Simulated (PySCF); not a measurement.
NICS in isomers of C7H10N2Si.

NICS = −σ at a ghost point: NICS(0) at the centroid of the ring atoms, NICS(1) 1 Å to either side along the normal of their mean plane, zz for the tensor component along that normal. Level: GIAO PBE0/pcSseg-1 (PySCF, non-relativistic, gas phase) on the GFN2-xTB geometries, one conformer each. Atom numbers follow the mapped SMILES.

Question: Order these rings by mean NICS(1)zz, lowest (most negative) first (ppm).
A. ring C5–C6–C7–C8–N9–C10 in `[H]/[N:1]=[CH:2]\[CH2:3][SiH2:4][c:5]1[cH:6][cH:7][cH:8][n:9][cH:10]1`
B. ring Si5–C6–C7–C10 in `[CH:1]#[C:2][CH2:3][NH:4][Si@H:5]1[CH2:6][C@H:7]([C:8]#[N:9])[CH2:10]1`
C. ring C3–N4–N5–C6–C7–C9 in `[CH2:1]=[CH:2][c:3]1[n:4][n:5][cH:6][c:7]([CH3:8])[c:9]1[SiH3:10]`
D. ring Si4–C5–C6–C9–N10 in `[CH:1]#[C:2][CH2:3][Si@@H:4]1[CH2:5][C@H:6]([C:7]#[N:8])[CH2:9][NH:10]1`
E. ring C6–C7–C8 in `[CH2:1]=[CH:2][CH2:3][N:4]([SiH3:5])[C:6]1=[CH:7][C@H:8]1[C:9]#[N:10]`

Answer: A (-28.4), C (-24.0), E (-15.0), D (-3.9), B (4.4).

```csv
SMILES,ring,NICS(0),NICS(1),NICS(1)zz,HOMA,rms pucker (Å),ring atoms with four or more neighbours
[H]/N=C\C[SiH2]c1cccnc1,6-membered ring with N; formal bonds all aromatic,-6.8,-11.2,-28.4,0.99,0.00,0
C=Cc1nncc(C)c1[SiH3],6-membered ring with 2 N; formal bonds all aromatic,-3.9,-10.3,-24.0,0.95,0.00,0
C=CCN([SiH3])C1=C[C@H]1C#N,"3-membered carbocycle; formal bonds 1 double, 2 single",-36.0,-7.4,-15.0,–,0.00,1
C#CC[Si@@H]1C[C@H](C#N)CN1,5-membered ring with N and Si; formal bonds all single,-6.4,-3.4,-3.9,–,0.17,4
C#CCN[Si@H]1C[C@H](C#N)C1,4-membered ring with Si; formal bonds all single,1.0,-0.6,4.4,–,0.07,4
```

NICS(0) gives another order. The isotropic NICS(1) gives the same order. HOMA uses Krygowski's 1993 parameters; it is left out where a ring has a four-coordinate atom, a triple bond, no multiple bond or a kind of bond without parameters. NICS(1) and NICS(1)zz are means over the two faces.

Time and hardware: 5 timed runs behind this (PBE0/pcSseg-1 NMR shielding; inputs of 20 atoms) needed 42 s to 3.1 min of wall time each (median 79 s), on one thread of various Arm Neoverse and Intel Xeon processors (where recorded). Some machines were shared, so the times are rough.
